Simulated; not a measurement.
Values are calculated unless marked as measured or tabulated.
Neutral livermorium, 116 electrons, occupied as [Rn] 5f14 6d10 7p4 6f2 (a chosen configuration; the ground configuration is not known).

Level of theory: Dirac Kohn-Sham, PBEsol, spin-unpolarised, spherical densities, point nucleus; open shells fill j = l - 1/2 first (a radial shooting solver on a logarithmic mesh with Libxc functionals).

Energy parts (hartree):
part                        energy
total                  -52501.3406
kinetic                 81555.2464
electron-nucleus      -151617.1720
Hartree                 18310.3480
exchange-correlation     -749.7630

Orbitals (lengths in bohr, moments of r in powers of bohr; r(max) is where P^2 peaks):
[
 {"orbital": "1s1/2", "occ.": "2", "eigenvalue (hartree)": "-7847.043", "r(max)": "0.004633", "<r>": "0.009007"},
 {"orbital": "2s1/2", "occ.": "2", "eigenvalue (hartree)": "-1625.846", "r(max)": "0.03183", "<r>": "0.03704"},
 {"orbital": "2p1/2", "occ.": "2", "eigenvalue (hartree)": "-1574.388", "r(max)": "0.02023", "<r>": "0.02853"},
 {"orbital": "2p3/2", "occ.": "4", "eigenvalue (hartree)": "-1080.366", "r(max)": "0.03315", "<r>": "0.04282"},
 {"orbital": "3s1/2", "occ.": "2", "eigenvalue (hartree)": "-439.3794", "r(max)": "0.09269", "<r>": "0.09919"},
 {"orbital": "3p1/2", "occ.": "2", "eigenvalue (hartree)": "-417.1289", "r(max)": "0.08426", "<r>": "0.09171"},
 {"orbital": "3p3/2", "occ.": "4", "eigenvalue (hartree)": "-296.7317", "r(max)": "0.1092", "<r>": "0.1172"},
 {"orbital": "3d3/2", "occ.": "4", "eigenvalue (hartree)": "-267.0096", "r(max)": "0.08223", "<r>": "0.09968"},
 {"orbital": "3d5/2", "occ.": "6", "eigenvalue (hartree)": "-247.6867", "r(max)": "0.08811", "<r>": "0.1064"},
 {"orbital": "4s1/2", "occ.": "2", "eigenvalue (hartree)": "-128.3460", "r(max)": "0.2060", "<r>": "0.2133"},
 {"orbital": "4p1/2", "occ.": "2", "eigenvalue (hartree)": "-117.9299", "r(max)": "0.2009", "<r>": "0.2093"},
 {"orbital": "4p3/2", "occ.": "4", "eigenvalue (hartree)": "-83.20097", "r(max)": "0.2462", "<r>": "0.2554"},
 {"orbital": "4d3/2", "occ.": "4", "eigenvalue (hartree)": "-68.62503", "r(max)": "0.2321", "<r>": "0.2463"},
 {"orbital": "4d5/2", "occ.": "6", "eigenvalue (hartree)": "-63.32333", "r(max)": "0.2433", "<r>": "0.2581"},
 {"orbital": "4f5/2", "occ.": "6", "eigenvalue (hartree)": "-44.24573", "r(max)": "0.1977", "<r>": "0.2369"},
 {"orbital": "4f7/2", "occ.": "8", "eigenvalue (hartree)": "-42.66745", "r(max)": "0.2024", "<r>": "0.2424"},
 {"orbital": "5s1/2", "occ.": "2", "eigenvalue (hartree)": "-35.11504", "r(max)": "0.4089", "<r>": "0.4196"},
 {"orbital": "5p1/2", "occ.": "2", "eigenvalue (hartree)": "-30.49546", "r(max)": "0.4127", "<r>": "0.4263"},
 {"orbital": "5p3/2", "occ.": "4", "eigenvalue (hartree)": "-20.27321", "r(max)": "0.4965", "<r>": "0.5149"},
 {"orbital": "5d3/2", "occ.": "4", "eigenvalue (hartree)": "-14.02873", "r(max)": "0.5100", "<r>": "0.5399"},
 {"orbital": "5d5/2", "occ.": "6", "eigenvalue (hartree)": "-12.64043", "r(max)": "0.5324", "<r>": "0.5649"},
 {"orbital": "6s1/2", "occ.": "2", "eigenvalue (hartree)": "-7.53181", "r(max)": "0.7977", "<r>": "0.8382"},
 {"orbital": "6p1/2", "occ.": "2", "eigenvalue (hartree)": "-5.80833", "r(max)": "0.8341", "<r>": "0.8882"},
 {"orbital": "5f5/2", "occ.": "6", "eigenvalue (hartree)": "-5.18491", "r(max)": "0.5622", "<r>": "0.6349"},
 {"orbital": "5f7/2", "occ.": "8", "eigenvalue (hartree)": "-4.87175", "r(max)": "0.5740", "<r>": "0.6498"},
 {"orbital": "6p3/2", "occ.": "4", "eigenvalue (hartree)": "-3.46668", "r(max)": "1.023", "<r>": "1.105"},
 {"orbital": "6d3/2", "occ.": "4", "eigenvalue (hartree)": "-1.52868", "r(max)": "1.178", "<r>": "1.342"},
 {"orbital": "6d5/2", "occ.": "6", "eigenvalue (hartree)": "-1.31723", "r(max)": "1.244", "<r>": "1.427"},
 {"orbital": "7s1/2", "occ.": "0", "eigenvalue (hartree)": "-1.20350", "r(max)": "1.708", "<r>": "1.885"},
 {"orbital": "7p1/2", "occ.": "2", "eigenvalue (hartree)": "-0.76647", "r(max)": "1.916", "<r>": "2.167"},
 {"orbital": "7p3/2", "occ.": "2", "eigenvalue (hartree)": "-0.44781", "r(max)": "2.479", "<r>": "2.815"},
 {"orbital": "7d3/2", "occ.": "0", "eigenvalue (hartree)": "-0.11753", "r(max)": "3.700", "<r>": "4.650"},
 {"orbital": "7d5/2", "occ.": "0", "eigenvalue (hartree)": "-0.10455", "r(max)": "3.971", "<r>": "5.025"},
 {"orbital": "6f5/2", "occ.": "2", "eigenvalue (hartree)": "-0.01877", "r(max)": "8.515", "<r>": "9.333"},
 {"orbital": "6f7/2", "occ.": "0", "eigenvalue (hartree)": "-0.01816", "r(max)": "8.808", "<r>": "9.637"}
]

The highest occupied level is 6f5/2 at -0.511 eV. The configuration is held as typed, so some empty levels lie below it. Summed over all electrons, <r^2> = 286.6 bohr^2, which gives a Langevin (diamagnetic) susceptibility term of -227 x 10^-6 cm^3/mol. The density falls to 0.001 e/bohr^3 at r = 4.65 bohr.

Timing: the run behind this took 0.41 s of wall time on one thread of Arm Neoverse N1. The host was shared, so the time is rough.
